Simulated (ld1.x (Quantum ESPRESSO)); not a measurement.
# Building the RRKJ potential for promethium (Pm) (PBEsol, scalar-relativistic).

The input file (ld1.x (Quantum ESPRESSO) 7.5):

```
&input
   title='Pm', zed=61., rel=1, dft='PBESOL', iswitch=3,
   config='[Xe] 4f5 5d0 6s1.5 6p0',
   nld=4, rlderiv=4.00, eminld=-2.0, emaxld=5.0, deld=0.02
 /
 &inputp
   pseudotype=2, tm=.false., rho0=0.005, lloc=-1, rcloc=1.90,
   nlcc=.true.,
   file_pseudopw='Pm.UPF', file_wfcaegen='ae.wfc', file_wfcncgen='nc.wfc', file_beta='beta', file_chi='chi'
 /
4
6S  1  0   1.50   0.00  3.10  3.10  0.0
6P  2  1   0.00   0.00  3.70  3.70  0.0
5D  3  2   0.00   0.00  3.15  3.15  0.0
4F  4  3   5.00   0.00  1.35  1.35  0.0
 &test
   configts(1)='4f5 5d0 6s1.5 6p0'
 /
```

Command:

```bash
ld1.x < Pm.in > Pm.out
```

Output (shortened: banner, matrices, multipoles, cross overlaps and the repeated all-electron block are left out):

```
[... start of the log left out ...]
     s(3D/3D) =  1.000000  <r> =   0.2363  <r2> =    0.0657  r(max) =   0.1924
     s(5S/5S) =  1.000000  <r> =   1.4398  <r2> =    2.3332  r(max) =   1.2861
     s(5P/5P) =  1.000000  <r> =   1.6919  <r2> =    3.2558  r(max) =   1.4574
     s(4D/4D) =  1.000000  <r> =   0.6885  <r2> =    0.5503  r(max) =   0.6000
     s(4F/4F) =  1.000000  <r> =   1.0598  <r2> =    1.5771  r(max) =   0.6387
     s(5D/5D) =  1.000000  <r> =   3.0345  <r2> =   11.1887  r(max) =   2.1741
     s(6S/6S) =  1.000000  <r> =   4.1349  <r2> =   19.2673  r(max) =   3.5845
     s(6P/6P) =  1.000000  <r> =   5.4020  <r2> =   33.0111  r(max) =   4.6605

     ------------------------ End of All-electron run ------------------------

     --------------------- Generating NC pseudopotential ---------------------

      Generating local potential from pseudized AE potential:
      Matching radius rcloc =   1.9000

      Local pseudo, rcloc= 1.895 Estimated cut-off energy=     6.87 Ry

      Computing core charge for nlcc:

       r > 2.66 : true rho core
       r < 2.66 : rho core = a sin(br)/r    a=   0.98  b=   1.03

      Integrated core pseudo-charge :   3.13
     Message from routine compute phi:
     negative determinant

      ld=   0.219237 f2ae  0.296679 faenor  0.233665
           0        1260        1259   100.89961743505836

 %%%%%%%%%%%%%%%%%%%%%%%%%%%%%%%%%%%%%%%%%%%%%%%%%%%%%%%%%%%%%%%%%%%%%%%%%%%%%%
     Error in routine compute_chi (1):
     n is too large
 %%%%%%%%%%%%%%%%%%%%%%%%%%%%%%%%%%%%%%%%%%%%%%%%%%%%%%%%%%%%%%%%%%%%%%%%%%%%%%

     stopping ...
```

The run stopped because the Bessel-function wave could not be built (negative determinant in compute_phi), and the routine for χ then failed on it.

The run took about 0.61 s on one core of a shared server CPU.
